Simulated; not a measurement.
Reactions of C$_{2}$H$_{6}$F$_{2}$Ge (`FC[CH](F)[GeH3]`).

Calculated with an electronic-structure code (gas phase, PBE0-D4/def2-TZVP geometries, no zero-point term in ΔE). CCSD(T)/CBS is the MP2 limit (def2-TZVPP, def2-QZVPP) plus CCSD(T) − MP2 in def2-TZVPP, frozen cores. This one scheme is used for every species. Functionals use def2-TZVPP. For Br, Ge outer-core shells are correlated without core-valence functions, which leaves a few kJ/mol of doubt a bond. Scalar relativity is left out up to krypton. One conformer a species, not always the lowest.

```json
{"reaction": "`FC[CH](F)[GeH3]` + `OC(F)F` → `FCC(F)OC(F)F` + GeH₄", "PBE-D4 (kcal/mol)": "6.4", "MP2/CBS(def2) (kcal/mol)": "7.9", "r2SCAN-D4 (kcal/mol)": "4.5", "CCSD(T)/CBS(def2) (kcal/mol)": "6.2"}
{"reaction": "`FC[CH](F)[GeH3]` + ethylene → `C=[CH][GeH3]` + `FCCF`", "PBE-D4 (kcal/mol)": "-3.2", "MP2/CBS(def2) (kcal/mol)": "-4.2", "r2SCAN-D4 (kcal/mol)": "-3.4", "CCSD(T)/CBS(def2) (kcal/mol)": "-3.7"}
{"reaction": "`FC[CH](F)[GeH3]` + CH₃OH → `C[O][GeH3]` + `FCCF`", "PBE-D4 (kcal/mol)": "-10.4", "MP2/CBS(def2) (kcal/mol)": "-12.0", "r2SCAN-D4 (kcal/mol)": "-12.2", "CCSD(T)/CBS(def2) (kcal/mol)": "-11.6"}
{"reaction": "`FC[CH](F)[GeH3]` + `[CH2]1[NH][AlH]1` → `FC[N]1[CH2][AlH]1` + `F[CH2][GeH3]`", "PBE-D4 (kcal/mol)": "-2.1", "MP2/CBS(def2) (kcal/mol)": "-0.9", "r2SCAN-D4 (kcal/mol)": "-1.5", "CCSD(T)/CBS(def2) (kcal/mol)": "-0.5"}
{"reaction": "`FC[CH](F)[GeH3]` + HBr → `FCBr` + `F[CH2][GeH3]`", "PBE-D4 (kcal/mol)": "6.6", "MP2/CBS(def2) (kcal/mol)": "8.3", "r2SCAN-D4 (kcal/mol)": "7.7", "CCSD(T)/CBS(def2) (kcal/mol)": "8.6"}
{"reaction": "`FC[CH](F)[GeH3]` + `N=C1O[SiH2]1` → `[GeH3]/[N]=C1\\O[SiH2]1` + `FCCF`", "PBE-D4 (kcal/mol)": "-8.2", "MP2/CBS(def2) (kcal/mol)": "-11.1", "r2SCAN-D4 (kcal/mol)": "-9.2", "CCSD(T)/CBS(def2) (kcal/mol)": "-9.7"}
{"reaction": "`FC[CH](F)[GeH3]` + `S[SiH2]Cl` → `Cl[SiH2][S][GeH3]` + `FCCF`", "PBE-D4 (kcal/mol)": "-17.7", "MP2/CBS(def2) (kcal/mol)": "-19.6", "r2SCAN-D4 (kcal/mol)": "-18.3", "CCSD(T)/CBS(def2) (kcal/mol)": "-18.3"}
{"reaction": "`FC[CH](F)[GeH3]` + `O=CO` → `O=C[O][GeH3]` + `FCCF`", "PBE-D4 (kcal/mol)": "-12.8", "MP2/CBS(def2) (kcal/mol)": "-14.9", "r2SCAN-D4 (kcal/mol)": "-14.7", "CCSD(T)/CBS(def2) (kcal/mol)": "-14.6"}
```

Largest T1 diagnostic: 0.017, for `N=C1O[SiH2]1`.

Wall-clock times of runs on species here (2 to 12 atoms): PBE-D4/def2-TZVPP single point (20 runs), 0.55 to 3.1 s each on 2 to 4 threads, plus one NVIDIA H100 GPU for one of the runs; r2SCAN-D4/def2-TZVPP single point (20 runs), 1.1 to 6.5 s each on 2 to 4 threads, plus one NVIDIA H100 GPU for one of the runs; CCSD(T)/def2-TZVPP single point (20 runs), 0.89 s to 5.4 min each on 2 to 4 threads, plus one NVIDIA H100 GPU for one of the runs; PBE0-D4/def2-TZVP vibrational analysis (17 runs), 3.5 s to 3.2 min each on 2 to 4 threads. They ran on various AMD EPYC, Arm Neoverse and Intel Xeon processors (where recorded). Some hosts and some GPUs were shared, and the program was a development build.
